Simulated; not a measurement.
Reactions of F2H2Se2Zr, SMILES `[F][Zr]([F])([SeH])[SeH]`.

Gas-phase electronic energies from the program, PBE0-D4/def2-TZVP geometries. CBS: MP2 limit from def2 TZ/QZ plus the TZ coupled-cluster correction, frozen cores. This one scheme is used for every species. DFT in def2-TZVPP. def2 core potentials past Kr. For Se, Zr outer-core shells are correlated without core-valence functions, which leaves a few kJ/mol of doubt a bond. Scalar relativity is left out up to krypton. Each species was taken in one conformer, which may not be the lowest.

| reaction | CCSD(T)/CBS(def2) (kcal/mol) |
| --- | --- |
| `[F][Zr]([F])([SeH])[SeH]` + H–F → `[F][Zr]([F])([F])[SeH]` + H₂Se | -16.4 |
| `[F][Zr]([F])([SeH])[SeH]` + `O=C(O)O[SiH3]` → `O=C([SeH])O[SiH3]` + `[OH][Zr]([F])([F])[SeH]` | ? |
| `[F][Zr]([F])([SeH])[SeH]` + HCl → `[F][Zr]([F])([Cl])[SeH]` + H₂Se | -13.8 |
| `[F][Zr]([F])([SeH])[SeH]` + H₂Se → `[F][Zr]([SeH])([SeH])[SeH]` + H–F | ? |
| `[F][Zr]([F])([SeH])[SeH]` + `[F][Al]([F])[Cl]` → `[F][Zr]([F])([Cl])[SeH]` + `[F][Al]([F])[SeH]` | -5.6 |
| `[F][Zr]([F])([SeH])[SeH]` + H₂O → `[OH][Zr]([F])([F])[SeH]` + H₂Se | -7.9 |

Q: Fill in the missing values. (Best estimate.)

A: Computed: `[F][Zr]([F])([SeH])[SeH]` + `O=C(O)O[SiH3]` → `O=C([SeH])O[SiH3]` + `[OH][Zr]([F])([F])[SeH]`: -2.8 kcal/mol; `[F][Zr]([F])([SeH])[SeH]` + H₂Se → `[F][Zr]([SeH])([SeH])[SeH]` + H–F: +14.8 kcal/mol.

Largest T1 diagnostic: 0.016, for `[F][Zr]([F])([F])[SeH]`.

Wall times of runs on species here (2 to 9 atoms): PBE0-D4/def2-TZVPP single point (13 runs), 0.15 to 7 s each on 2 to 4 threads, plus one NVIDIA H100 GPU for one of the runs; PBE0-D4/def2-TZVP vibrational analysis (11 runs), 0.8 s to 3.5 min each on 2 to 4 threads, plus one NVIDIA H100 GPU for one of the runs. They ran on various AMD EPYC and Arm Neoverse processors (where recorded). Some hosts and some GPUs were shared with other jobs. The program was a development build.
